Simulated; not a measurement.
System: C2H6Zn, net charge 0, singlet state. SMILES: [CH3][Zn][CH3]
Structure (B3LYP-D3(BJ)/def2-TZVP minimum search):
```xyz
9

Zn     0.0000     0.0000     0.0000
C      1.5066     0.2348    -1.2260
H      2.2084    -0.5982    -1.1459
H      2.0502     1.1558    -1.0045
H      1.1628     0.2873    -2.2613
C     -1.5066    -0.2348     1.2260
H     -2.0630    -1.1447     0.9908
H     -2.1974     0.6087     1.1615
H     -1.1610    -0.3089     2.2594
```

Quantity: atomisation energy (electronic, to ground-state atoms), in kcal/mol. Correlated levels leave the core frozen unless marked. Open shells are spin-unrestricted. Spin-orbit coupling is left out. The frozen core is the preceding noble-gas configuration, with the filled d and f shells of earlier blocks. No relativistic terms. The coupled-cluster limit lacks core correlation, which all-electron functionals hold. Basis-set limits of correlation are two-point, X^-3; Hartree-Fock from the larger set. [CCSD(T)-MP2]/basis is that difference in the basis named.

```
level                                                                 program  atomisation energy (kcal/mol)
-------------------------------------------------------------  --------------  -----------------------------
HF/6-31G                                                              unnamed                          529.9
revPBE-D3(BJ)/def2-TZVPD                                      unnamed + dftd3                          699.0
B3LYP/def2-TZVPD                                                      unnamed                          700.5
PBE0-D3(BJ)/def2-TZVP                                         unnamed + dftd3                          708.9
PBE0-D3(BJ)/def2-TZVPD                                        unnamed + dftd3                          709.4
PBE0-D4/def2-TZVPD                                            unnamed + dftd4                          709.0
PBE0/def2-QZVPP                                                       unnamed                          709.1
LC-wPBE-D4/def2-TZVPD                                         unnamed + dftd4                          715.6
B2GP-PLYP-D3(BJ)/def2-TZVPD                                   unnamed + dftd3                          699.8
B2PLYP-D4/def2-TZVPD                                          unnamed + dftd4                          700.0
RPA@PBE/def2-QZVPP                                                    unnamed                          675.2
MP2/6-31G*                                                            unnamed                          658.2
RI-MP2/def2-TZVPP                                                     unnamed                          700.3
RI-MP2/def2-TZVPPD                                                    unnamed                          702.0
RI-MP2/def2-QZVPP                                                     unnamed                          708.8
SCS-MP2/6-31G                                                         unnamed                          628.5
SCS-MP2/def2-TZVPP                                                    unnamed                          698.5
CCSD/def2-TZVPPD                                                      unnamed                          688.2
CCSD(T)/def2-TZVPP                                                    unnamed                          694.4
CCSD(T)/def2-TZVPPD                                                   unnamed                          696.2
RI-MP2/CBS(def2-TZVPPD,def2-QZVPPD)+[CCSD(T)-MP2]/def2-TZVPPD         unnamed                          707.6
```
